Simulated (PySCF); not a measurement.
## Steps of a relaxation of Hg(OCH3)2

Hg(OCH3)2 (singlet). PySCF 2.14.0, RKS PBE0, Hg def2-SVP with ECP60, O def2-SVP, C def2-SVP, H def2-SVP; non-relativistic Hamiltonian with scalar-relativistic core potentials where named; density fitting; no spin-orbit coupling. Origin of the start: displaced along the imaginary mode. Columns: position (Å) and force (eV/Å). Energies are counted from the last step; some of the 16 steps are shown. Forces carry noise of the integration grid, about 0.01 to 0.03 eV/Å.

Run from Python with OMP_NUM_THREADS=2. Where DIIS fails, smearing, a level shift and second-order steps follow.
It took 2.9 min on 2 threads of Arm Neoverse V1, with other jobs on the host, from the converged density of the start.

```xyz
11
step 0  E = 0.162 eV
Hg    0.0000    0.0000    0.0994     0.00    0.00   -0.01
O     1.9568    0.0464    0.2457     0.13    0.04   -0.06
C     2.8041   -0.0177   -0.8661     0.31   -0.02   -0.33
H     2.2927    0.2054   -1.8468     0.43   -0.14    0.53
H     3.6304    0.7458   -0.7411    -0.54   -0.57   -0.13
H     3.2882   -1.0387   -0.9580    -0.32    0.71    0.00
O    -1.9568   -0.0464    0.2457    -0.13   -0.04   -0.06
C    -2.8041    0.0178   -0.8661    -0.31    0.02   -0.33
H    -2.2927   -0.2052   -1.8468    -0.43    0.14    0.53
H    -3.6304   -0.7457   -0.7411     0.54    0.57   -0.13
H    -3.2882    1.0388   -0.9579     0.32   -0.71    0.00
```

```xyz
11
step 5  E = 0.039 eV
Hg    0.0000    0.0000    0.0798     0.00    0.00    0.05
O     1.9406    0.3129    0.2081    -0.05    0.05   -0.08
C     2.7858    0.0214   -0.8699    -0.11    0.03    0.20
H     2.3715    0.3098   -1.8551     0.07   -0.02   -0.03
H     3.7150    0.6017   -0.7254     0.03   -0.05   -0.05
H     3.0631   -1.0514   -0.9142     0.00    0.03   -0.07
O    -1.9406   -0.3130    0.2080     0.05   -0.05   -0.08
C    -2.7858   -0.0213   -0.8699     0.11   -0.03    0.20
H    -2.3715   -0.3096   -1.8551    -0.07    0.02   -0.03
H    -3.7150   -0.6016   -0.7255    -0.03    0.05   -0.05
H    -3.0631    1.0515   -0.9141     0.00   -0.03   -0.07
```

```xyz
11
step 10  E = 0.003 eV
Hg    0.0000    0.0000    0.0217     0.00    0.00   -0.01
O     1.8982    0.5060    0.1246     0.00    0.00    0.01
C     2.7843    0.0586   -0.8570     0.09    0.01   -0.02
H     2.5172    0.3873   -1.8833     0.04   -0.02    0.05
H     3.7822    0.4829   -0.6307    -0.09   -0.02   -0.02
H     2.9036   -1.0442   -0.8810    -0.01    0.03   -0.01
O    -1.8982   -0.5060    0.1245     0.00    0.00    0.01
C    -2.7843   -0.0585   -0.8570    -0.09   -0.01   -0.02
H    -2.5172   -0.3871   -1.8833    -0.04    0.02    0.05
H    -3.7822   -0.4828   -0.6307     0.09    0.02   -0.02
H    -2.9036    1.0443   -0.8809     0.01   -0.03   -0.01
```

Task: Where does the relaxation end?

Result: It converges at step 15 in C2:
```xyz
11
step 15  E = 0
Hg    0.0000    0.0000   -0.0363
O     1.8947    0.5153    0.0899
C     2.8202    0.0613   -0.8510
H     2.6100    0.4005   -1.8849
H     3.8073    0.4720   -0.5731
H     2.9251   -1.0417   -0.8793
O    -1.8947   -0.5153    0.0898
C    -2.8202   -0.0612   -0.8510
H    -2.6100   -0.4003   -1.8849
H    -3.8073   -0.4720   -0.5731
H    -2.9251    1.0418   -0.8792
```

Task: How did the contacts change?

Result: 
```csv
contact,start (Å),end (Å)
Hg1–O2 (OCH3),1.963,1.968
Hg1–O7 (OCH3),1.963,1.968
```


No frequency check is given that shows the relaxed geometry to be a minimum, and it was reached by following one of several unstable modes of a saddle point.
